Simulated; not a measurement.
The In1–H2 bond of H6InN (SMILES N.[InH3]) is stretched (multiplicity 1, the rest rigid).
Geometry at rest (charge 0, multiplicity 1):
```xyz
8

In    -0.31955    -0.04955     0.23611
H      0.53990    -0.80254     1.55008
H     -0.72354     1.64024     0.35274
H     -1.21101    -1.05394    -0.87235
N      1.61917     0.25105    -1.19637
H      1.35600     0.69552    -2.06913
H      2.04781    -0.64206    -1.41351
H      2.31474     0.83318    -0.74269
```

Frozen-core correlation. Filled d and f shells under p-block atoms count as core.

Run with an electronic-structure code.  In def2 rows elements past Kr take small-core potentials, without spin–orbit coupling.

FIC-MRCISD+Q on CASSCF(2,2)/def2-TZVPP, total energies (hartree):

```csv
R (Å),CASSCF,MRCISD,weight c² of the reference
1.741,-247.175262,-247.491460,0.90376
3.047,-247.099974,-247.407709,0.90477
5.572,-247.066405,-247.370620,0.90591
```

Question: Add the Davidson correction (E_MRCISD − E_CASSCF)(1 − c²)/c² and give the energies above the first point at the three levels.

Answer: 
Corrections (hartree): -0.033672, -0.032392, -0.031598. Above the first point (kcal/mol):
- R = 3.047 Å: CASSCF 47.2, MRCISD 52.6, with the correction 53.4
- R = 5.572 Å: CASSCF 68.3, MRCISD 75.8, with the correction 77.1
